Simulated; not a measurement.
Reactions of Cl$_{2}$FH$_{2}$HfN (`[NH2][Hf]([F])([Cl])[Cl]`).

Calculated with an electronic-structure code (gas phase, PBE0-D4/def2-TZVP geometries, no zero-point term in ΔE). CCSD(T)/CBS adds triple-zeta CCSD(T) − MP2 to the extrapolated MP2 energy (def2 sets, frozen cores). This one scheme is used for every species. Functionals use def2-TZVPP. Elements past krypton have def2 core potentials. For Br, Hf outer-core shells are correlated without core-valence functions, which leaves a few kJ/mol of doubt a bond. Scalar relativity is left out up to krypton. One conformer a species, not always the lowest.

```tsv
reaction	CCSD(T)/def2-SVP (eV)	PBE-D4 (eV)	HF/CBS(def2) (eV)	B97M-V (eV)
`[NH2][Hf]([F])([Cl])[Cl]` + HBr → `[NH2][Hf]([F])([Cl])[Br]` + HCl	0.04	0.01	-0.01	0.05
`[NH2][Hf]([F])([Cl])[Cl]` + NH₃ → `[NH2][Hf]([NH2])([Cl])[Cl]` + H–F	1.23	1.19	1.27	1.29
`[NH2][Hf]([F])([Cl])[Cl]` + H–F → `[F][Hf]([F])([Cl])[Cl]` + NH₃	-1.16	-1.12	-1.19	-1.22
`[NH2][Hf]([F])([Cl])[Cl]` + HCl → `[NH2][Hf]([Cl])([Cl])[Cl]` + H–F	0.32	0.23	0.22	0.24
`[NH2][Hf]([F])([Cl])[Cl]` + `CNC` → `C[N](C)[Hf]([F])([Cl])[Cl]` + NH₃	-0.19	-0.14	0.07	-0.12
`[NH2][Hf]([F])([Cl])[Cl]` + `CC(C)N` → `CC(C)[NH][Hf]([F])([Cl])[Cl]` + NH₃	-0.17	-0.09	0.09	-0.09
`[NH2][Hf]([F])([Cl])[Cl]` + H–F → `[NH2][Hf]([F])([F])[Cl]` + HCl	-0.30	-0.20	-0.18	-0.21
`[NH2][Hf]([F])([Cl])[Cl]` + HCl → `[F][Hf]([Cl])([Cl])[Cl]` + NH₃	-0.83	-0.89	-0.97	-0.98
`[NH2][Hf]([F])([Cl])[Cl]` + `C#C` → `C#[C][Hf]([F])([Cl])[Cl]` + NH₃	0.50	0.40	0.43	0.34
`[NH2][Hf]([F])([Cl])[Cl]` + NH₃ → `[NH2][Hf]([NH2])([F])[Cl]` + HCl	0.97	1.01	1.12	1.11
```

(1) Give the CCSD(T)/CBS values in the same order. (Best estimate.)

Largest T1 diagnostic: 0.015, for `[NH2][Hf]([F])([F])[Cl]`.

Results:

(1) The calculation gave: -0.03, 1.09, -1.03, 0.13, -0.16, -0.12, -0.11, -0.90, 0.42, 1.02 eV.

Wall-clock times of runs on species here (2 to 16 atoms): PBE-D4/def2-TZVPP single point (18 runs), 0.2 to 5.5 s each on 2 to 4 threads, plus one NVIDIA H100 GPU for 2 of the runs; PBE0-D4/def2-TZVP vibrational analysis (18 runs), 1.2 s to 3.9 min each on 2 to 4 threads, plus one NVIDIA H100 GPU for 2 of the runs. They ran on various AMD EPYC, Arm Neoverse and Intel Xeon processors (where recorded). Some hosts and some GPUs were shared with other jobs. The program was a development build.
